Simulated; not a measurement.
Consider the substitution at a C–Ga bond: `F[CH2][GaH][F]` + HI → `FCI` + `[F][GaH2]`.

Gas-phase electronic energies from the program, PBE0-D4/def2-TZVP geometries. CCSD(T)/CBS adds triple-zeta CCSD(T) − MP2 to the extrapolated MP2 energy (def2 sets, frozen cores). Functionals use def2-TZVPP. Elements past krypton have def2 core potentials. For Ga, I outer-core shells are correlated without core-valence functions, which leaves a few kJ/mol of doubt a bond. Scalar relativity is left out up to krypton. Each species was taken in one conformer, which may not be the lowest.

```json
{"level": "r2SCANh-D4", "ΔE (kJ/mol)": "21.7", "difference from CCSD(T)/CBS": "-2.3"}
{"level": "r2SCAN0-D4", "ΔE (kJ/mol)": "23.0", "difference from CCSD(T)/CBS": "-1.0"}
{"level": "CAM-B3LYP-D4", "ΔE (kJ/mol)": "26.4", "difference from CCSD(T)/CBS": "2.4"}
{"level": "PBE", "ΔE (kJ/mol)": "20.2", "difference from CCSD(T)/CBS": "-3.8"}
{"level": "BLYP", "ΔE (kJ/mol)": "20.8", "difference from CCSD(T)/CBS": "-3.2"}
{"level": "PBE0", "ΔE (kJ/mol)": "22.8", "difference from CCSD(T)/CBS": "-1.2"}
{"level": "CCSD(T)/def2-SVP", "ΔE (kJ/mol)": "33.8", "difference from CCSD(T)/CBS": "9.8"}
{"level": "HF/def2-QZVPP", "ΔE (kJ/mol)": "22.4", "difference from CCSD(T)/CBS": "-1.6"}
{"level": "MP2/def2-QZVPP", "ΔE (kJ/mol)": "21.2", "difference from CCSD(T)/CBS": "-2.8"}
{"level": "MP2/CBS(def2)", "ΔE (kJ/mol)": "21.0", "difference from CCSD(T)/CBS": "-3.0"}
{"level": "CCSD(T)/CBS", "ΔE (kJ/mol)": "24.0", "difference from CCSD(T)/CBS": "0"}
```

Largest T1 diagnostic among the species: 0.014.

Leaving LDA and LC-ωPBE aside and taking each functional with its dispersion term where it has one, the values, not all of them listed here, spread over 9.3 kJ/mol, from B97M-V to CAM-B3LYP-D4. At CCSD(T), def2-SVP lies +9.8 kJ/mol from the extrapolated value and def2-TZVPP +1.5 kJ/mol. From BLYP to BHLYP (50 % exact exchange), in def2-TZVPP and without D4, ΔE moves by +4.2 kJ/mol.

CCSD(T)/CBS has its own doubt, a few kJ/mol and more with outer-core shells, so smaller differences from it don't rank the levels.

Wall-clock times of runs on species here (2 to 7 atoms): CAM-B3LYP-D4/def2-TZVPP single point (4 runs), 0.45 to 3.8 s each; PBE0-D4/def2-TZVPP single point (4 runs), 0.35 to 3.2 s each; LC-wPBE/def2-TZVPP single point (2 runs), 1.9 to 2.8 s each; B3LYP-D4/def2-TZVPP single point (4 runs), 0.4 s to 2.3 min each; PBE0-D4/def2-TZVP relaxation (4 runs), 2 to 60 s each; PBE0-D4/def2-TZVP vibrational analysis (4 runs), 3.6 s to 1.8 min each. They ran on 2 threads of Arm Neoverse V1 (where recorded). Some hosts were shared, and the program was a development build.
